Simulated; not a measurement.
Task: All-electron atom: Ds71+ in [Kr] 4d3 (the NIST ground configuration). Method: Dirac Kohn-Sham, LDA (Slater exchange, Perdew-Wang correlation), spin-unpolarised, spherical densities, finite nucleus; open shells fill j = l - 1/2 first; Fermi nuclear charge, rms radius 6.05 fm (estimated from 0.836 A^(1/3) + 0.57 fm); computed with a radial shooting solver on a logarithmic mesh with Libxc functionals. Some entries of the table are withheld. Estimate them.

orbital,occ.,eigenvalue (hartree),<1/r> (bohr^-1),r(max) (bohr)
1s1/2,2,-6860.020,177.4,0.005550
2s1/2,2,-1515.616,47.24,0.03590
2p1/2,2,-1481.132,47.80,0.02368
2p3/2,4,-1121.438,28.16,0.03532
3s1/2,2,-521.5165,16.85,0.1025
3p1/2,2,(1),16.89,0.09332
3p3/2,4,(2),11.66,0.1154
3d3/2,4,-391.1412,(3),0.08713
3d5/2,6,-375.3337,(4),0.09255
4s1/2,2,-246.2399,7.816,0.2187
4p1/2,2,-238.6808,(5),0.2122
4p3/2,4,-208.1620,(6),0.2468
4d3/2,3,(7),5.811,0.2300
4d5/2,0,(8),5.516,0.2384
5s1/2,0,-142.3593,4.414,0.3900
5p1/2,0,-138.6293,4.381,0.3870
5p3/2,0,-124.8967,3.565,0.4341

Result: 
(1) 3p1/2 eigenvalue (hartree): -505.1922
(2) 3p3/2 eigenvalue (hartree): -416.1109
(3) 3d3/2 <1/r> (bohr^-1): 11.52
(4) 3d5/2 <1/r> (bohr^-1): 10.72
(5) 4p1/2 <1/r> (bohr^-1): 7.770
(6) 4p3/2 <1/r> (bohr^-1): 5.937
(7) 4d3/2 eigenvalue (hartree): -196.9463
(8) 4d5/2 eigenvalue (hartree): -191.3928

The calculation behind this took 0.14 s of wall time on one thread of Arm Neoverse N1. The host was shared, so the time is rough.
